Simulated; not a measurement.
All-electron atom: Fm6+ in [Rn] 5f8. Method: Dirac Kohn-Sham, PBE, spin-unpolarised, spherical densities, point nucleus; open shells fill j = l - 1/2 first; computed with a radial shooting solver on a logarithmic mesh with Libxc functionals.

Unscreened Slater integrals over Kohn-Sham orbitals (eV). Large and small components are both included. Empty in this configuration: 6d3/2.

| integral | value |
|---|---|
| F0(5f7/2,5f7/2) | 25.129 |
| F2(5f7/2,5f7/2) | 12.751 |
| F4(5f7/2,5f7/2) | 8.4301 |
| F6(5f7/2,5f7/2) | 6.2295 |
| F0(5f7/2,5f5/2) | 25.383 |
| F2(5f7/2,5f5/2) | 12.875 |
| F4(5f7/2,5f5/2) | 8.5127 |
| G2(5f7/2,5f5/2) | 12.852 |
| G4(5f7/2,5f5/2) | 8.5001 |
| G6(5f7/2,5f5/2) | 6.2824 |
| F0(5f7/2,6p3/2) | 18.985 |
| F2(5f7/2,6p3/2) | 8.0979 |
| G2(5f7/2,6p3/2) | 4.4721 |
| G4(5f7/2,6p3/2) | 3.4773 |
| F0(5f7/2,6p1/2) | 21.011 |
| G4(5f7/2,6p1/2) | 4.9597 |
| F0(5f7/2,6d3/2) | 16.127 |
| F2(5f7/2,6d3/2) | 5.7933 |
| G3(5f7/2,6d3/2) | 2.2926 |
| G5(5f7/2,6d3/2) | 1.8053 |
| F0(5f5/2,5f5/2) | 25.645 |
| F2(5f5/2,5f5/2) | 13.011 |
| F4(5f5/2,5f5/2) | 8.6061 |
| F0(5f5/2,6p3/2) | 19.075 |
| F2(5f5/2,6p3/2) | 8.0088 |
| G2(5f5/2,6p3/2) | 4.2717 |
| G4(5f5/2,6p3/2) | 3.3460 |
| F0(5f5/2,6p1/2) | 21.137 |
| G2(5f5/2,6p1/2) | 6.4364 |
| F0(5f5/2,6d3/2) | 16.182 |
| F2(5f5/2,6d3/2) | 5.6985 |
| G1(5f5/2,6d3/2) | 2.5716 |
| G3(5f5/2,6d3/2) | 2.1824 |
| F0(6p3/2,6p3/2) | 16.509 |
| F2(6p3/2,6p3/2) | 9.1266 |
| F0(6p3/2,6p1/2) | 17.544 |
| G2(6p3/2,6p1/2) | 8.8926 |
| F0(6p3/2,6d3/2) | 14.669 |
| F2(6p3/2,6d3/2) | 7.7364 |
| G1(6p3/2,6d3/2) | 9.2808 |
| G3(6p3/2,6d3/2) | 5.9033 |
| F0(6p1/2,6p1/2) | 18.935 |
| F0(6p1/2,6d3/2) | 15.290 |
| G1(6p1/2,6d3/2) | 7.4232 |
| F0(6d3/2,6d3/2) | 13.434 |
| F2(6d3/2,6d3/2) | 7.3750 |

Cost: the calculation behind this took 0.2 s of wall time on one thread (processor not recorded).
